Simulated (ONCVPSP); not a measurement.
# Logarithmic derivatives: Ba, ONCV

ONCVPSP 4.0.1 input, shortened (lines: element, Z, core and valence counts, functional; n l f; lmax; l rc ep ncon nbas qcut; lloc lpopt rc5 dvloc0; l nproj debl; icmod fcfact rcfact), PBE, scalar-relativistic:

```
  Ba 56.00    9    3        4      upf
    1    0    2.00
    2    0    2.00
    2    1    6.00
    3    0    2.00
    3    1    6.00
    3    2   10.00
    4    0    2.00
    4    1    6.00
    4    2   10.00
    5    0    2.00
    5    1    6.00
    6    0    2.00
    2
    0    2.80    0.00    5    9    3.20
    1    2.70    0.00    3    7    5.90
    2    2.25    0.15    3    7    4.40
    4    5    1.55    0.00
    0    3    3.20
    1    2    1.20
    2    1    2.60
    1    0.25    0.00
```

In the d channel the program set the typed energies aside and used 0.050 Ha.

The phase is arctan(r·R′/R) of the radial function R(r), unwrapped; energies in Ha, scanned from -3 to 5 Ha. A pole is an energy at which the radial function vanishes at the test radius. The pseudo phase is shifted by a multiple of π to meet the all-electron one at the reference energy, and phase errors are pseudo minus all-electron; the curves can meet again beyond the range given. Levels narrower than the energy grid can be missing from the lists of poles.

Problem. For each channel, where are the poles, and over which energies does the pseudopotential scatter like the atom?

Solution.

```tsv
channel	radius (bohr)	reference energy (Ha)	poles, all-electron	poles, pseudo	unbroken range about the reference energy with phases within 0.05 rad	phase error 1 Ha above the reference energy (rad)
s	2.84	-0.12	-1.13, 2.06	-1.13, 2.05, 3.98	below 3.8	-0.000
p	2.74	-0.69	-0.41, 3.07	-0.41, 2.93, 4.63	below 3.4	-0.000
d	2.29	0.05	1.45	1.28, 4.04	below 1.5	-0.020
```

Note: no bound ghost flagged; GHOST(+) flagged for s at 108.3 eV.

Phases in the p channel:

| E (Ha) | all-electron | pseudo |
| --- | --- | --- |
| -2.98 | 1.371 | 1.371 |
| -2.76 | 1.359 | 1.359 |
| -2.54 | 1.343 | 1.343 |
| -2.32 | 1.324 | 1.324 |
| -2.10 | 1.300 | 1.300 |
| -1.88 | 1.266 | 1.265 |
| -1.66 | 1.214 | 1.214 |
| -1.44 | 1.127 | 1.127 |
| -1.22 | 0.934 | 0.934 |
| -1.00 | 0.259 | 0.259 |
| -0.78 | -1.048 | -1.048 |
| -0.56 | -1.454 | -1.454 |
| -0.34 | -1.609 | -1.609 |
| -0.12 | -1.708 | -1.708 |
| 0.10 | -1.799 | -1.799 |
| 0.32 | -1.913 | -1.913 |
| 0.54 | -2.099 | -2.099 |
| 0.76 | -2.495 | -2.495 |
| 0.98 | -3.327 | -3.329 |
| 1.20 | -4.011 | -4.014 |
| 1.42 | -4.303 | -4.306 |
| 1.64 | -4.443 | -4.446 |
| 1.86 | -4.525 | -4.529 |
| 2.08 | -4.580 | -4.584 |
| 2.30 | -4.620 | -4.626 |
| 2.52 | -4.652 | -4.659 |
| 2.74 | -4.678 | -4.689 |
| 2.96 | -4.701 | -4.717 |
| 3.18 | -4.723 | -4.748 |
| 3.40 | -4.744 | -4.787 |
| 3.62 | -4.766 | -4.858 |
| 3.84 | -4.791 | -5.124 |
| 4.06 | -4.819 | -7.456 |
| 4.28 | -4.855 | -7.753 |
| 4.50 | -4.906 | -7.827 |
| 4.72 | -4.986 | -7.870 |
| 4.94 | -5.139 | -7.905 |

The ONCVPSP run behind this took 6.1 s of wall time on one thread (processor not recorded).
